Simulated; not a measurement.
All-electron atom: Ba in [Xe] 6s2. Calculated with a radial shooting solver on a logarithmic mesh with Libxc functionals: scalar-relativistic Kohn-Sham, BP86, spin-unpolarised, spherical densities, point nucleus.

Local quantities along the radius. ELF = 1/(1 + alpha^2) is the electron localisation function; alpha = (tau - tau_W)/tau_unif compares the Pauli kinetic energy density with that of the uniform gas. tau is taken from the large components.

```
   r/bohr * ELF (the largest magnitude, 1, reaches the edge; | marks zero)
 0.002728 |                                                      *
 0.003757 |                                                      *
 0.005173 |                                                      *
 0.007124 |                                                      *
 0.009811 |                                                      *
  0.01351 |                                                     *
  0.01846 |                                                *
  0.02542 |                                 *
  0.03501 |                 *
  0.04821 |                      *
  0.06639 |                                     *
  0.09143 |                                      *
   0.1259 |                     *
    0.172 |                      *
   0.2369 |                                        *
   0.3262 |                                *
   0.4492 |          *
   0.6186 |                                       *
    0.852 |                                   *
    1.164 |              *
    1.603 |                                  *
    2.207 |                                     *
     3.04 |        *
    4.186 |                      *
    5.765 |                                                     *
    7.876 |                                                      *
    10.85 |                                                      *
    14.94 |                                                      *
```

On this mesh the ELF has minima near r = 0.041, 0.15, 0.45, 1.2, 3.6 bohr, which separate the shells, and maxima near 0.078 (0.75), 0.28 (0.75), 0.73 (0.76), 1.9 (0.76).

The run behind this took 0.16 s of wall time on one thread (processor not recorded).
